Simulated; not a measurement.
Problem. Pa2+, 89 electrons, occupied as [Rn] 5f2 6d1. Method: Dirac Kohn-Sham, BLYP, spin-unpolarised, spherical densities, finite nucleus; open shells fill j = l - 1/2 first; Fermi nuclear charge, rms radius 5.6995 fm; computed with a radial shooting solver on a logarithmic mesh with Libxc functionals.

Spin-orbit splittings of the eigenvalues, e(l+1/2) - e(l-1/2), with zeta = 2 splitting/(2l+1) and mean radii in bohr:

shell  occ.  splitting (eV)  zeta (eV)  <r> j=l-1/2  <r> j=l+1/2
2p        6            3626       2417      0.04660      0.05669
3p        6               ?          ?       0.1406       0.1588
3d       10           170.0      68.01       0.1370       0.1424
4p        6           215.9      143.9       0.3242       0.3605
4d       10           39.84      15.93       0.3579       0.3689
4f       14           10.27      2.934       0.3597       0.3652
5p        6           50.29      33.53       0.7116       0.7910
5d       10           7.410      2.964       0.8918       0.9204
5f        2          0.7146     0.2042        1.538        1.584
6p        6           8.215      5.476        1.693        1.923
6d        1          0.6189     0.2476        2.784        2.891

Estimate the 3p splitting.

Solution. 832.9 eV (zeta = 555.3 eV).

Cost: the calculation behind this took 0.22 s of wall time on one thread (processor not recorded).
